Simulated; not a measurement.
Harmonic frequencies (cm⁻¹) at PBE0-D4/def2-TZVP from the program: 33, 40, 120, 140, 236, 370, 520, 576, 618, 631, 734, 773, 913, 920, 923, 940, 959, 1026, 1113, 1168, 1203, 1408, 1444, 2210, 2214, 2243, 2582, 3043, 3112, 3882.

Each molecule was computed in one conformer, which needn't be the lowest.

Question: Which molecule is it?
A. `CB(S)O[SiH3]`
B. `OBCS[SiH3]`
C. `CSBO[SiH3]`
D. `FC1=[CH][GeH2][CH2]1`

Answer: B.

Wall-clock times of runs on species here: PBE0-D4/def2-TZVP vibrational analysis (4 runs), 2.6 to 5.4 min each. They ran on 4 threads of Arm Neoverse V1 or Intel Xeon Platinum 8259CL. Shared hosts; development build.
